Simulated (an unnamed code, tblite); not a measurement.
Cost and result up the ladder for Ti(NCO)4 (TiC4N4O4) (13 atoms). Total charge 0; singlet. Geometry: PBE-D4/def2-SVP.

Cartesian coordinates in Å:
```
Ti -0.0003 -0.0075 0.0011
N 0.3332 1.5677 0.9607
C 0.5605 2.5974 1.5797
O 0.7789 3.5898 2.1772
N 0.4436 0.2546 -1.8010
C 0.7342 0.4359 -2.9748
O 1.0143 0.6099 -4.1065
N -1.8164 -0.4501 0.1392
C -3.0054 -0.7255 0.2142
O -4.1512 -0.9924 0.2880
N 1.0387 -1.3997 0.7052
C 1.7107 -2.3041 1.1803
O 2.3592 -3.1762 1.6367
```

The unnamed code on 2 threads of AMD EPYC 7R13 on a shared host and a share (18 GiB) of an NVIDIA H100 80GB HBM3; xTB runs through tblite. Times are rough, summed over both states, and most runs start from the orbitals of an earlier one. PBE0-D4/def2-TZVP serves as the yardstick here, not as an exact answer. The other state is a doublet.

The xTB rows come from tblite. B3LYP takes the VWN-RPA correlation. Single mean-field runs in def2-TZVP are fitted with def2-universal-jkfit. HOMO above LUMO, or a gap near zero within one spin, warns that the state may not be the lowest or that an electron is smeared out.

Raw xTB energies of ions are shifted by several eV.

```csv
level,functions,wall time,vertical IE (eV),difference from PBE0-D4/def2-TZVP (eV),remarks
GFN2-xTB,57,–,14.84,4.31,–
GFN1-xTB,57,–,15.96,5.43,–
PBE-D4/def2-TZVP,417,7.8 s,9.88,-0.65,gap within one spin near zero (+1 doublet)
PBE0-D4/def2-TZVP,417,7.8 s,10.53,0.00,–
B3LYP-D4/def2-TZVP (with forces),417,12 s,10.44,-0.09,–
```
